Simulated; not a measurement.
Input (B3LYP-D3(BJ)/def2-TZVP):

Input:
```yaml
crystal:
  periodic: [false, false, false]
  atoms:
    - {symbol: W, position_ang: [0.00783721, 0.01605139, -0.65625889]}
    - {symbol: Cl, position_ang: [1.96728344, 0.01880437, 0.36128859]}
    - {symbol: Cl, position_ang: [-1.98009141, -0.03507385, 0.30449279]}
basis:
  gaussian:
    orbitals: def2-TZVP
hamiltonian:
  xc: b3lyp
  dispersion: d3bj
magnetization: {spin_polarized: true, initial_magnetization: 4}
relax: {f_tol: 0.002, max_steps: 150}
```

End of the output:

```
reference -26873.84971989 eV, -987.5957614565 hartree; 26, 22 occupied and 88, 92 virtual orbitals, 919 factors
relax step   3: F+E_penalty+E_count = -26874.01559342 eV  Δ(F+E_penalty+E_count) = -1.981e-2 eV  max|allowed force component| = 1.518e-1 eV/Å  Δτ_max = 0.1180 Å  (45 SCF iters, accepted)
these checks for a lower state are left out or cut short: starts, cluster_reference, orbital_swaps, neighbouring_geometries, increment
integrals: 0.04 GiB planned
919 factors; their error is unknown
mean field: 0.55 GiB planned
mean field -26873.85110630 eV, -987.5958124061 hartree, gradient 1.2e-5 eV, S^2 6.011779; 0 other end points of the search recorded, 0 dependent functions left out
the calculation of the forces begins
reference -26873.85133513 eV, -987.5958208153 hartree; 26, 22 occupied and 88, 92 virtual orbitals, 919 factors
relax step   4: F+E_penalty+E_count = -26874.01736622 eV  Δ(F+E_penalty+E_count) = -1.773e-3 eV  max|allowed force component| = 6.727e-3 eV/Å  Δτ_max = 0.0121 Å  (41 SCF iters, accepted)
these checks for a lower state are left out or cut short: starts, cluster_reference, orbital_swaps, neighbouring_geometries, increment
integrals: 0.04 GiB planned
919 factors; their error is unknown
mean field: 0.55 GiB planned
mean field -26873.85116640 eV, -987.5958146148 hartree, gradient 1.9e-5 eV, S^2 6.011794; 0 other end points of the search recorded, 0 dependent functions left out
the calculation of the forces begins
reference -26873.85139527 eV, -987.5958230254 hartree; 26, 22 occupied and 88, 92 virtual orbitals, 919 factors
relax step   5: F+E_penalty+E_count = -26874.01737854 eV  Δ(F+E_penalty+E_count) = -1.232e-5 eV  max|allowed force component| = 6.468e-4 eV/Å  Δτ_max = 0.0028 Å  (41 SCF iters, accepted)
integrals: 0.04 GiB planned
919 factors; their error is unknown
mean field: 0.55 GiB planned
mean field evaluation 64: about -26873.7884 eV, gradient 6.2e-2 eV
mean field -26873.85116640 eV, -987.5958146148 hartree, gradient 1.9e-5 eV, S^2 6.011794; 5 other end points of the search recorded, 0 dependent functions left out
the calculation of the forces begins
reference -26873.85139527 eV, -987.5958230254 hartree; 26, 22 occupied and 88, 92 virtual orbitals, 919 factors
Total energy: -26874.01760741 eV, -987.6019312088 hartree
Atom 0 at     0.005485     0.012328    -0.504073 Å, force    -0.000007    -0.000013     0.000518 eV/Å
Atom 1 at     2.149507     0.023136     0.287855 Å, force     0.000647     0.000015    -0.000250 eV/Å
Atom 2 at    -2.159963    -0.035682     0.225740 Å, force    -0.000640    -0.000002    -0.000268 eV/Å
Dipole moment:     0.004571     0.007937    -0.324670 e Å
```
